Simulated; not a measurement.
Calculated with an electronic-structure code (gas phase, PBE0-D4/def2-TZVP geometries, no zero-point term in ΔE). CCSD(T)/CBS adds triple-zeta CCSD(T) − MP2 to the extrapolated MP2 energy (def2 sets, frozen cores). This one scheme is used for every species. Functionals use def2-TZVPP. Each species was taken in one conformer, which may not be the lowest.

Consider the formal exchange of groups at the Si–C bond: `P[SiH2]CCl` + `CCCl` → `CC[SiH2]P` + `ClCCl`.

```json
{"species": "`P[SiH2]CCl`", "ωB97X-V energy (Eh)": "-1132.63563"}
{"species": "`CCCl`", "ωB97X-V energy (Eh)": "-539.37860"}
{"species": "`CC[SiH2]P`", "ωB97X-V energy (Eh)": "-712.40886"}
{"species": "`ClCCl`", "ωB97X-V energy (Eh)": "-959.59847"}
```

(1) Work out ΔE.

(2) What do rigid-rotor, harmonic-oscillator terms from PBE0-D4/def2-TZVP frequencies (298.15 K, 1 bar) make of the CCSD(T)/CBS value? (Estimate.)

Largest T1 diagnostic among the species: 0.012.

Answers

(1) ΔE = (-712.40886) + (-959.59847) − (-1132.63563) − (-539.37860) = 0.00690 Eh = +18.1 kJ/mol. CCSD(T)/CBS gives +18.7 kJ/mol.

(2) Computed: ΔZPE = -0.6 kJ/mol, ΔH = +18.2 kJ/mol, ΔS = -3 J/(mol·K), ΔG = +19.0 kJ/mol.

From BLYP to BHLYP (50 % exact exchange), in def2-TZVPP and without D4, ΔE moves by +3.6 kJ/mol. In def2-TZVPP, CCSD(T) changes the Hartree–Fock value by −6.1 kJ/mol (the triples alone add −0.6 kJ/mol) and MP2 changes it by −6.8 kJ/mol. Leaving LDA and LC-ωPBE aside and taking each functional with its dispersion term where it has one, the values, not all of them listed here, spread over 7.3 kJ/mol, from revPBE-D4 to BHLYP-D4.

Wall times of runs on species here (5 to 13 atoms): revPBE-D4/def2-TZVPP single point (4 runs), 1.1 to 3.2 s each; PBE0-D4/def2-TZVPP single point (4 runs), 1.4 to 5 s each; wB97X-V/def2-TZVPP single point (4 runs), 3.7 to 14 s each; PBE0-D4/def2-TZVP vibrational analysis (4 runs), 12 s to 3.4 min each. They ran on 2 to 4 threads of Arm Neoverse N1 or Arm Neoverse V1 (where recorded). Some hosts were shared, so the times are rough. The program was a development build.
